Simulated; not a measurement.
# A barrier at the coupled-cluster level

Start structure (CH₆GaNO, closed shell), relaxed at PBE0-D4/def2-TZVP:

| atom | x (Å) | y (Å) | z (Å) |
| --- | --- | --- | --- |
| Ga1 | -0.4969 | 0.2843 | 1.4439 |
| N2 | 0.4351 | -0.6935 | 0.2311 |
| C3 | 0.5703 | -0.4650 | -1.1867 |
| O4 | -1.3808 | 1.7230 | 0.8519 |
| H5 | -1.3012 | 1.8850 | -0.0896 |
| H6 | -0.5650 | -0.0593 | 2.9506 |
| H7 | 0.9375 | -1.5051 | 0.5527 |
| H8 | 1.6112 | -0.2917 | -1.4870 |
| H9 | 0.1850 | -1.3000 | -1.7849 |
| H10 | 0.0046 | 0.4223 | -1.4820 |

The step: CH₆GaNO ([CH3][NH][GaH][OH]) → CH₅N ([CH3][NH2]) + GaHO ([O][GaH]) (still joined by a long Ga–N bond); bonds formed: N2–H5; bonds broken: O4–H5; bonds weakened to dative contacts: Ga1–N2. Basis: def2-TZVPP and def2-QZVPP; cores frozen in the correlated methods. Filled d shells of the heavier atoms are correlated. The def2 sets are not built for correlating such inner shells, so the correlated values are less sure here. Extrapolation: Hartree–Fock as exp(−7.88 √X), correlation as X^−2.97. Energies below are by CCSD(T) at an estimated basis limit (MP2 extrapolated from triple and quadruple zeta, plus CCSD(T) − MP2 in triple zeta).

Problem. What are the electronic barrier and the energy of the step, from the start structure to the end structure? (Judge from chemistry; the value comes from the calculation.)

Solution. By the calculation: Barrier 45.07 kcal/mol; step energy 34.84 kcal/mol (uphill); reverse barrier, their difference, 10.23 kcal/mol. Barrier and step energy count from the start structure, the reverse barrier from the end structure.

The saddle point: One imaginary mode of 1320i cm⁻¹.
```csv
pair,start (Å),saddle (Å),end (Å)
N2–H5,3.13,1.23,1.02
Ga1–N2,1.82,2.03,2.17
O4–H5,0.96,1.36,2.45
```

Zero-point energy (harmonic, PBE0-D4): ZPE is 46.67 kcal/mol at the start and 45.07 kcal/mol at the saddle, so the barrier goes from 45.07 to 43.46 kcal/mol.

First-order rate constant out of the start structure at 498 K by transition-state theory, with harmonic vibrational free energies alone and no tunnelling: ΔA‡ = 45.20 kcal/mol, so k = (kB T/h) exp(−ΔA‡/kB T) ≈ 10^-7 s⁻¹ (an order of magnitude at best: rotation, the number of equivalent paths and anharmonicity are left out).

T1 diagnostic: at most 0.023.

Labels in which every atom is bracketed show which atoms are joined, not bond orders.

For scale, one of the runs: CCSD(T)/def2-TZVPP, 225 basis functions, launched by `dft run in.yaml --threads 4 --pin off --events-out ev --progress --plain --max-ram 9574MiB`. Hardware: 4 CPU threads of an Intel Xeon, shared host. Wall time 3.9 min; peak host memory 3.8 GiB.
